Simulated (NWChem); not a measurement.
```
                      SMILES    formula  geometry optimised at
-  -------------------------  ---------  ---------------------
A  [NH2][Nb](=[O])([Cl])[Cl]  NbNH2OCl2          PBE0/def2-SVP
B                   BrB(F)Br      BBr2F          PBE0/def2-SVP
C                    CC(C)Cl     C3H7Cl          PBE0/def2-SVP
D                     C=C=CF      C3H3F    PBE-D3(BJ)/def2-SVP
```

Problem. Rank by dipole moment, lowest first, as NWChem gives it at PBE/def2-SVP; def2 core potentials past Kr. Flexible species stand in one conformer each, which need not be the lowest.

Solution. B (0.24 D), D (1.47 D), C (1.90 D), A (3.61 D)
